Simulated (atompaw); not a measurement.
# astatine (At): one change to a PAW (atompaw) potential, before and after

```
Element                 : At (Z = 85)
Generator               : atompaw 4.2.0.5
Type                    : PAW
Functional              : PBE
Relativity              : scalar-relativistic
Frozen core             : [Xe] 4f14
Valence charge          : 17
Reference configuration : 5d10 6s2 6p5
Partial waves           : 6s (bound): rc 0.90 bohr; 6s channel at 0.4 Ry: rc 0.90 bohr; 6p (bound): rc 2.45 bohr; 6p channel at 4.8 Ry: rc 2.45 bohr; 5d (bound): rc 2.45 bohr; 5d channel at -2.55 Ry: rc 2.45 bohr; 5f channel at 0.3 Ry: rc 1.90 bohr; 5f channel at 2.9 Ry: rc 1.90 bohr
Local potential         : bessel scheme, radius 2.20 bohr
Core correction         : smooth core density matched at 1.85 bohr
Augmentation charge     : besselshape compensation charge, radius 2.30 bohr; PAW radius 2.45 bohr; waves and projectors: custom polynom2 7 10 vanderbiltortho
```

All-electron outer shells of the reference configuration (PBE, scalar-relativistic, ld1.x):

| shell | level (eV) | outermost node (bohr) | outermost maximum (bohr) |
| --- | --- | --- | --- |
| 5s | -186.52 | 0.43 | 0.74 |
| 5p | -116.83 | 0.46 | 0.82 |
| 5d | -39.62 | 0.49 | 0.97 |
| 6s | -19.37 | 0.93 | 1.70 |
| 6p | -6.67 | 1.07 | 2.19 |

Change: augmentation besselshape compensation charge, radius 2.30 bohr; PAW radius 2.45 bohr; waves and projectors: custom polynom gramschmidtortho.

Cutoffs: the cutoffs (Ry, on a coarse ladder) from which the occupation-weighted sum of valence levels, in a spherical-Bessel basis at the reference potential, stays within 10 and 1 mRy of its value at 400 Ry; they do not see the model core or the augmentation charge, which bear on the density cutoff.

**Question.** What does the change do?

**Answer.** The potential gets harder (50 Ry and 90 Ry → 70 Ry and 140 Ry); both files keep a bound ghost (s).

| quantity | base | changed |
| --- | --- | --- |
| cutoff, loose | 50 Ry | 70 Ry |
| cutoff, tight | 90 Ry | 140 Ry |
| loose cutoff by channel (10 mRy a level) | s 30 Ry, p 10 Ry, d 18 Ry | s 70 Ry, p 6 Ry, d 15 Ry |
| bound ghosts | s | s |
| s: phases at 2.45 bohr within 0.05 rad from the reference energy up to (Ry; the scan ends near 5) | to the end of the scan | to the end of the scan |
| p: phases at 2.45 bohr within 0.05 rad from the reference energy up to (Ry; the scan ends near 5) | to the end of the scan | to the end of the scan |
| d: phases at 2.45 bohr within 0.05 rad from the reference energy up to (Ry; the scan ends near 5) | 0.6 | 0.5 |
| f: phases at 2.45 bohr within 0.05 rad from the reference energy up to (Ry; the scan ends near 5) | 4.8 | 5.0 |
| lowest overlap eigenvalue by channel | s 0.62, p 0.82, d 0.95, f 0.97 | s 0.64, p 0.31, d 0.96, f 0.99 |

Base: The 6s radius (0.90 bohr) lies inside the outermost node of the all-electron wave (0.93 bohr), which a nodeless pseudo-wave cannot match soundly. Changed file: The 6s radius (0.90 bohr) lies inside the outermost node of the all-electron wave (0.93 bohr), which a nodeless pseudo-wave cannot match soundly. A true bound ghost makes a file unfit for plane-wave use even where its test errors are small: the radial tests pick states by their node count and pass the ghost by. The cutoffs see the waves, projectors and local potential, not the compensation charge or the core.

Run times: of two timed runs behind this, the shorter needed 16 s of wall time and the longer 17 s, on one thread (processor not recorded).
